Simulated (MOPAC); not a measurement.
MOPAC input (PM3):

```
PM3 PRECISE GNORM=0.05 LET XYZ CHARGE=-1 GEO-OK AUX(PRECISION=9) THREADS=1
C4H5

C     1.54950300 1    0.03541400 1   -0.03666900 1
C     0.07274300 1    0.11773600 1    0.06451600 1
C    -0.96170200 1    0.80437000 1    0.49431800 1
C    -1.13702000 1   -0.61306400 1   -0.30811000 1
H     1.94832700 1   -0.87013100 1    0.44491600 1
H     1.89228500 1    0.00110100 1   -1.08181000 1
H     2.02253800 1    0.90412700 1    0.44170100 1
H    -1.47315800 1   -1.50156500 1    0.24513700 1
H    -1.53113500 1   -0.60026800 1   -1.33427500 1
```

From the output:

```
                                                       MOPAC v23.2.5 Linux

          FINAL HEAT OF FORMATION =         81.42749 KCAL/MOL =     340.69260 KJ/MOL

          COSMO AREA              =        102.38 SQUARE ANGSTROMS
          COSMO VOLUME            =         85.45 CUBIC ANGSTROMS

          GRADIENT NORM           =          0.02712          =       0.00904 PER ATOM
          IONIZATION POTENTIAL    =          2.794463 EV
          HOMO LUMO ENERGIES (EV) =         -2.794  7.657
          NO. OF FILLED LEVELS    =         11
          MOLECULAR WEIGHT        =         53.0835         POINT GROUP:  Cs

          MOLECULAR DIMENSIONS (Angstroms)

            Atom       Atom       Distance
            H     8    H     7     4.21311
            H     5    C     3     3.00797
            H     9    C     3     1.70030

          SCF CALCULATIONS        =         26

   ATOM   CHEMICAL          X               Y               Z
  NUMBER   SYMBOL      (ANGSTROMS)     (ANGSTROMS)     (ANGSTROMS)

     1       C          1.54080642  *   0.02691364  *  -0.04118609  *
     2       C          0.10704677  *   0.12495384  *   0.06733420  *
     3       C         -1.00264688  *   0.75909928  *   0.46999815  *
     4       C         -1.13361644  *  -0.55998130  *  -0.27793511  *
     5       H          1.92671853  *  -0.88428598  *   0.44242458  *
     6       H          1.87040602  *  -0.00892537  *  -1.09149734  *
     7       H          2.03982170  *   0.88461755  *   0.42992547  *
     8       H         -1.44000569  *  -1.48246988  *   0.23499295  *
     9       H         -1.49688600  *  -0.59821256  *  -1.31452402  *

                             CARTESIAN COORDINATES

   1    C        1.540806421     0.026913641    -0.041186089
   2    C        0.107046773     0.124953839     0.067334196
   3    C       -1.002646881     0.759099282     0.469998148
   4    C       -1.133616439    -0.559981297    -0.277935106
   5    H        1.926718528    -0.884285984     0.442424584
   6    H        1.870406015    -0.008925366    -1.091497344
   7    H        2.039821704     0.884617551     0.429925474
   8    H       -1.440005693    -1.482469878     0.234992945
   9    H       -1.496885996    -0.598212561    -1.314524018

           Empirical Formula: C4 H5  =     9 atoms

      MOLECULAR POINT GROUP   :   Cs

                  EIGENVALUES
 -31.09947 -23.82784 -15.13019 -11.29950  -9.83151  -9.73140  -8.30367  -7.26824
  -5.43561  -2.88444  -2.79446   7.65714   8.67678   8.78555   9.38693   9.41425
   9.63255  10.35285  10.43813  11.06337  12.18433

              NET ATOMIC CHARGES AND DIPOLE CONTRIBUTIONS

  ATOM NO.   TYPE          CHARGE      No. of ELECS.   s-Pop       p-Pop
    1          C           0.096067        3.9039     1.08888     2.81505
    2          C          -0.532321        4.5323     1.21892     3.31340
    3          C          -0.312675        4.3127     1.71312     2.59955
    4          C          -0.204591        4.2046     1.14765     3.05694
    5          H          -0.020300        1.0203     1.02030
    6          H          -0.020305        1.0203     1.02030
    7          H          -0.002525        1.0025     1.00253
    8          H          -0.001673        1.0017     1.00167
    9          H          -0.001676        1.0017     1.00168
 DIPOLE           X         Y         Z       TOTAL
 POINT-CHG.     2.419    -0.613    -0.438     2.534
 HYBRID         1.179    -1.729    -1.030     2.332
 SUM            3.598    -2.341    -1.468     4.537

          ATOMIC ORBITAL ELECTRON POPULATIONS

     Atom    s        px        py        pz
    1  C   1.08888   0.92934   0.94584   0.93987
    2  C   1.21892   0.93353   1.14530   1.23457
    3  C   1.71312   0.93361   0.91203   0.75391
    4  C   1.14765   1.05211   1.02620   0.97863
    5  H   1.02030
    6  H   1.02030
    7  H   1.00253
    8  H   1.00167
    9  H   1.00168

 **********************
 *                    *
 * JOB ENDED NORMALLY *
 *                    *
 **********************

 == MOPAC DONE ==
```

The dipole moment of an ion depends on the origin.

The geometry given is a B3LYP-D3(BJ)/def2-TZVP minimum.
